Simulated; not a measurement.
Two structures of C2H8BN, closed shell, reached by relaxing down either side of one saddle point (PBE0-D4/def2-TZVP). Energies are electronic, without zero-point energy. Basis: def2-TZVPP and def2-QZVPP; cores frozen in the correlated methods. Extrapolation: Hartree–Fock as exp(−7.88 √X), correlation as X^−2.97. First:

```
12
angstrom
B 0.1473 -0.1144 0.0372
N 1.2307 -0.9547 0.3105
C -1.3232 -0.6422 0.2568
H -1.8579 -0.0067 0.9709
C 0.4103 1.3504 -0.4872
H 1.1247 -1.8968 0.6460
H 2.1886 -0.6734 0.1893
H -1.3804 -1.6717 0.6209
H -1.8964 -0.5863 -0.6748
H 1.4681 1.6026 -0.6011
H -0.0751 1.5057 -1.4567
H -0.0368 2.0876 0.1882
```

Second:

| atom | x (Å) | y (Å) | z (Å) |
| --- | --- | --- | --- |
| B1 | -0.2674 | 0.0290 | -0.0199 |
| N2 | 0.8724 | -0.9575 | 0.5669 |
| C3 | -1.5945 | -0.4224 | 0.2289 |
| H4 | 0.4064 | -1.7378 | 1.0211 |
| C5 | 0.3689 | 1.2816 | -0.7424 |
| H6 | 1.4782 | -1.3226 | -0.1645 |
| H7 | 1.4684 | -0.4939 | 1.2488 |
| H8 | -1.8407 | -1.3416 | 0.7617 |
| H9 | -2.4726 | 0.1255 | -0.0996 |
| H10 | 0.9865 | 1.8976 | -0.0747 |
| H11 | 1.0101 | 1.0108 | -1.5921 |
| H12 | -0.4158 | 1.9314 | -1.1344 |

(1) Which bonds change from the first to the second?

(2) Give the saddle point's structure and its height above each. (An estimate is asked for; the value comes from the calculation.)

T1 diagnostic: at most 0.012.

Results:

(1) C₂H₈BN ([CH3][B]([CH3])[NH2]) → C₂H₅B ([CH2][B][CH3]) + NH₃ (still joined by a long B–N bond); bonds formed: N2–H4; bonds broken: C3–H4; bonds weakened to dative contacts: B1–N2.

(2) Computed: 78.07 kcal/mol above the first and 28.65 kcal/mol above the second (CCSD(T) at an estimated basis limit (MP2 extrapolated from triple and quadruple zeta, plus CCSD(T) − MP2 in triple zeta)).
B1  (-0.112, -0.046, -0.172)
N2  (0.937, -1.000, 0.501)
C3  (-1.427, -0.564, 0.199)
H4  (-0.185, -0.769, 1.109)
C5  (0.366, 1.355, -0.685)
H6  (1.073, -1.929, 0.131)
H7  (1.796, -0.597, 0.842)
H8  (-1.630, -1.612, 0.420)
H9  (-2.325, 0.043, 0.140)
H10  (1.013, 1.870, 0.033)
H11  (0.962, 1.231, -1.598)
H12  (-0.468, 2.017, -0.921)
(Å)

Labels in which every atom is bracketed show which atoms are joined, not bond orders.

For scale, one of the runs: CCSD(T)/def2-TZVPP, 236 basis functions, launched by `dft run in.yaml --threads 4 --pin off --events-out ev --progress --plain --max-ram 9574MiB`. Time: 98 s of wall clock on 4 CPU threads of an Intel Xeon; the host was shared. Peak host memory: 4.5 GiB.
